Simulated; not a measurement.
Values are calculated unless marked as measured or tabulated.
All-electron atom: Tb III in [Xe] 4f8.5 5d0.5 (fractional occupations, a model configuration).

Level of theory: scalar-relativistic Kohn-Sham, TASK exchange with Perdew-Wang LDA correlation, spin-polarised, spherical densities, finite nucleus; open shells are filled with parallel spins first (spin-orbit coupling, left out, can overturn this in heavy ions); meta-GGA in the generalised Kohn-Sham scheme; Fermi nuclear charge, rms radius 5.06 fm (a radial shooting solver on a logarithmic mesh with Libxc functionals).

Energy parts (hartree):
part                       energy
total                 -11706.9039
kinetic                12597.3218
electron-nucleus      -28574.5413
Hartree                 4524.3259
exchange-correlation    -254.0103

Orbitals (lengths in bohr, moments of r in powers of bohr):
orbital,occ.,eigenvalue (hartree),<r^4>
1s up,1,-1909.083,1.067e-06
1s down,1,-1909.083,1.067e-06
2s up,1,-318.0256,0.0001689
2s down,1,-318.0237,0.0001689
2p up,3,-282.6270,0.0001267
2p down,3,-282.6253,0.0001267
3s up,1,-71.40029,0.006508
3s down,1,-71.28465,0.006481
3p up,3,-60.44343,0.006837
3p down,3,-60.32687,0.006802
3d up,5,-46.10959,0.005441
3d down,5,-46.01876,0.005400
4s up,1,-14.90172,0.1614
4s down,1,-14.65871,0.1618
4p up,3,-11.26873,0.2122
4p down,3,-11.02453,0.2130
4d up,5,-6.25111,0.3355
4d down,5,-5.99962,0.3406
5s up,1,-2.48415,5.610
5s down,1,-2.34128,6.112
5p up,3,-1.58023,10.44
5p down,3,-1.46862,11.53
4f up,7,-0.78665,2.321
4f down,1.5,-0.54547,3.656
5d up,0.5,-0.49511,67.03

The highest occupied level is 5d up at -13.473 eV. The spin density at the nucleus is 4.08 e/bohr^3 (1s 0.04, 2s -0.97, 3s -21.22, 4s 6.11, 5s 20.12). Spin moment in Bohr magnetons: 6. The density falls to 0.001 e/bohr^3 at r = 3.47 bohr. The electron density at the nucleus is 7.224e+05 e/bohr^3 (large components only).

Empty levels of this run are not shown, since the potential may be unsettled where no density lies.

Run time: the run behind this took 0.28 s of wall time on one thread of Arm Neoverse V2. The host was shared with other jobs.
